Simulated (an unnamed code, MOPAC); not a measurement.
Species: SbI$_{2}$, net charge 0, doublet state. SMILES: [I][Sb][I]
Coordinates optimised at B3LYP-D3(BJ)/def2-TZVP (unnamed code):
```xyz
3

Sb    -0.6115    -0.4885     0.8728
I     -1.0121     1.8900    -0.4090
I      1.6006    -1.4200    -0.4309
```
Charge 0, spin multiplicity 2.

Wanted: vertical electron affinity to the singlet, in eV. Set-up: each state is the SCF solution reached for its charge and spin; PM7 with its own dispersion and hydrogen-bond terms; no dispersion term unless named; def2 sets with scalar-relativistic core potentials past Kr; LANL2DZ with its own core potentials from Na on; spin-orbit terms left out; open shells spin-unrestricted. Ab initio and DFT rows: single points at B3LYP-D3(BJ) geometries (unnamed code). Semi-empirical rows: differences of heats of formation at the shared geometry for vertical values. Anions need diffuse functions, which STO-3G, LANL2DZ, def2-SVP, cc-pVDZ and Pople sets without + lack.

| species | coefficient | E at B3LYP/LANL2DZ (unnamed code), Eh | E at B3LYP/def2-TZVPD (unnamed code), Eh | heat of formation at PM7 (MOPAC), kcal/mol |
|---|---|---|---|---|
| charge -1, singlet | -1 | -28.29159 | -836.09454 | -39.38 |
| charge 0, doublet | +1 | -28.21727 | -836.02200 | 24.64 |

 1 Eh = 27.2114 eV and 1 eV = 23.0605 kcal/mol.

**Question.** Compute it at each level from the table.

**Answer.** 
- B3LYP/LANL2DZ: the sum of coefficient times E is 0.07432 Eh, or 2.022 eV. Result: 2.02 eV.
- B3LYP/def2-TZVPD: the sum of coefficient times E is 0.07254 Eh, or 1.974 eV. Result: 1.97 eV.
- PM7: the sum of coefficient times heat of formation is 64.02 kcal/mol, or 2.78 eV.
